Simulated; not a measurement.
Cartesian coordinates in Å:
```
N 1.4542 0.4885 1.0565
Si 0.3137 -0.3833 0.1800
F 0.8314 -1.8894 0.2288
C -0.7909 0.0718 -1.1888
N -1.2900 0.0382 0.2499
H 1.3291 1.4602 1.2781
H 2.3900 0.1551 1.2066
H -0.8615 1.0492 -1.6638
H -1.1583 -0.7265 -1.8363
H -2.2176 -0.2638 0.4890
```

The species carries charge 0 and has multiplicity 1.

(1) List the CAM-B3LYP/def2-TZVPP orbital energies in eV (the Gaussian-basis code of the program). (Best estimate.)

## Answers

(1) The calculation gave: Occupied: -1801.87, -673.33, -391.31, -390.82, -278.96, -146.27, -101.66, -101.61, -101.57, -34.48, -26.23, -25.53, -19.34, -17.09, -16.06, -15.29, -14.78, -14.04, -13.58, -13.19, -11.30, -10.30, -9.03, -8.27. Lowest empty: 1.46, 2.35, 2.84, 2.97, 3.28, 3.94, 4.13, 4.67.
